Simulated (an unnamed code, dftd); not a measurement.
Species: BSiH4, charge 0, doublet. BSiH4 (SMILES [BH][SiH3], doublet).
B3LYP-D3(BJ)/def2-TZVP minimum from the unnamed code:
```xyz
6

B     -0.7704    -1.2627     0.1402
H     -1.7568    -1.8131    -0.2149
Si     0.2808     0.3996    -0.0317
H     -0.0549     1.1764     1.1926
H     -0.0013     1.2532    -1.2175
H      1.7337     0.1023    -0.0182
```
Charge 0, spin multiplicity 2.

Property: enthalpy of formation at 298 K (by atomisation, with harmonic B3LYP-D3(BJ) thermal terms and the atoms' measured values of the G2/97 table; no spin-orbit terms), in kcal/mol. Radicals and triplets start from unrestricted determinants; spin-orbit coupling is neglected. Cores are frozen in correlated methods. Rows without X2C or -DK are non-relativistic. CBS(X,Y): correlation extrapolated as X^-3, Hartree-Fock from the larger set. A bracket is a step between two methods taken in the basis named. Functionals run without relativity, which enters their misses. Double hybrids freeze cores in their MP2 part. 'core' is core correlation in cc-pwCVTZ (1s frozen past Ne), 'X2C' scalar relativity in cc-pVTZ-DK, both at CCSD(T). For partners of very few electrons the exact lower level stands in for a higher one.

```json
[
 {"level": "HF/cc-pV(Q+d)Z", "program": "unnamed code", "enthalpy of formation at 298 K (kcal/mol)": "163.1", "difference against the last row": "76.2"},
 {"level": "r2SCAN-D3(BJ)/def2-TZVPD", "program": "unnamed code + dftd3", "enthalpy of formation at 298 K (kcal/mol)": "80.7", "difference against the last row": "-6.2"},
 {"level": "PBE0-D3(BJ)/def2-TZVPD", "program": "unnamed code + dftd3", "enthalpy of formation at 298 K (kcal/mol)": "86.7", "difference against the last row": "-0.2"},
 {"level": "wB97X-V/def2-TZVPD", "program": "unnamed code", "enthalpy of formation at 298 K (kcal/mol)": "82.5", "difference against the last row": "-4.4"},
 {"level": "B2PLYP/def2-TZVPD", "program": "unnamed code", "enthalpy of formation at 298 K (kcal/mol)": "90.9", "difference against the last row": "4.0"},
 {"level": "CCSD/cc-pV(D+d)Z", "program": "unnamed code", "enthalpy of formation at 298 K (kcal/mol)": "117.0", "difference against the last row": "30.1"},
 {"level": "CCSD/cc-pV(T+d)Z", "program": "unnamed code", "enthalpy of formation at 298 K (kcal/mol)": "98.7", "difference against the last row": "11.8"},
 {"level": "CCSDT(Q)/cc-pV(D+d)Z", "program": "unnamed code", "enthalpy of formation at 298 K (kcal/mol)": "114.9", "difference against the last row": "28.0"},
 {"level": "CCSDT(Q)/cc-pV(T+d)Z", "program": "unnamed code", "enthalpy of formation at 298 K (kcal/mol)": "96.3", "difference against the last row": "9.4"},
 {"level": "CCSD(T)/CBS(cc-pV(T+d)Z,cc-pV(Q+d)Z) + [CCSDT(Q) - CCSD(T)]/cc-pV(D+d)Z + core + X2C", "program": "unnamed code", "enthalpy of formation at 298 K (kcal/mol)": "86.9", "difference against the last row": "0.0"},
 {"level": "CCSD(T)/CBS(cc-pV(T+d)Z,cc-pV(Q+d)Z) + [CCSDT(Q) - CCSD(T)]/cc-pV(T+d)Z + core + X2C", "program": "unnamed code", "enthalpy of formation at 298 K (kcal/mol)": "86.9", "difference against the last row": "0.0"}
]
```
